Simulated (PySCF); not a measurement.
## Bond curve of TlAt

Set-up: Tl def2-SVP with ECP60, At def2-SVP with ECP60; scalar-relativistic core potentials (PySCF 2.14). Energies in eV from Tl + At in their ground configurations at the same level. State: ¹Σ⁺ (singlet), closed shell.

All columns are B2PLYP. A positive dipole means Tl(−)At(+).

| R (Å) | E (eV) | μ (D) | Mulliken charge on Tl (basis-dependent) | HOMO (eV) | LUMO (eV) | Mayer bond order | ⟨S²⟩ |
| --- | --- | --- | --- | --- | --- | --- | --- |
| 2.537 | -2.311 | -1.70 | 0.26 | -7.09 | -0.63 | 1.20 | 0.00 |
| 2.655 | -2.820 | -2.54 | 0.31 | -7.20 | -0.76 | 1.13 | 0.00 |
| 2.773 | -3.097 | -3.37 | 0.36 | -7.26 | -0.89 | 1.07 | 0.00 |
| 2.861 | -3.198 | -3.99 | 0.39 | -7.27 | -0.99 | 1.03 | 0.00 |
| 2.950 | -3.233 | -4.60 | 0.42 | -7.24 | -1.09 | 0.99 | 0.00 |
| 3.038 | -3.219 | -5.20 | 0.45 | -7.09 | -1.19 | 0.95 | 0.00 |
| 3.156 | -3.145 | -5.98 | 0.47 | -6.89 | -1.32 | 0.90 | 0.00 |
| 3.304 | -2.996 | -6.92 | 0.50 | -6.68 | -1.47 | 0.86 | 0.00 |
| 3.481 | -2.771 | -8.02 | 0.53 | -6.44 | -1.65 | 0.81 | 0.00 |
| 3.717 | -2.444 | -9.41 | 0.56 | -6.17 | -1.88 | 0.75 | 0.00 |

A fit through these points gives, at Re = 2.965 Å, μ = -4.70 D and dμ/dR = -6.79 D/Å; the reduced mass is 103.7 u.

Question: How strong is the fundamental in the double-harmonic approximation, I = 42.26·(dμ/dR)²/μred km/mol?

Answer: I = 42.26·(-6.79)²/103.7 = 18.8 km/mol at B2PLYP.

Correlated steps freeze 8 core orbitals. Spin–orbit coupling is left out, which matters for elements this heavy, above all for dissociation energies. B2PLYP dipoles, levels and charges come from its SCF part alone.
